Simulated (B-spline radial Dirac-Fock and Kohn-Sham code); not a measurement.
Level of theory: Dirac-Fock (average of configuration) total-energy differences with a finite nucleus, the Breit interaction including its frequency dependence, and self-energy and vacuum-polarisation corrections; a radial B-spline solver. Free atoms and ions in their tabulated ground configurations, energies from the vacuum level.

**Question.** Order these levels by binding energy, lowest first.
A. Gd⁶⁺ 4d5/2
B. Yb³⁺ 4d5/2
C. Sn 4s
D. Cs²⁺ 4d3/2
E. Rn⁴⁺ 5p3/2
F. Sn⁷⁺ 4d

**Answer.** D (102.2 eV), F (136.8 eV), C (154.4 eV), E (181.2 eV), B (227.4 eV), A (242.2 eV).

**Question.** Order these levels by binding energy, lowest first.
A. Zr⁵⁺ 2p1/2
B. Bi 3d3/2
C. Ta 3p1/2
D. Es³⁺ 3p3/2
E. Sb⁶⁺ 2p3/2
F. Pa⁺ 3p1/2

**Answer.** A (2385.5 eV), C (2478.6 eV), B (2697.1 eV), E (4228.4 eV), F (5024.2 eV), D (5307.0 eV).

Values without a named source are computed, but for edge energies of neutral atoms, which are taken from tables.
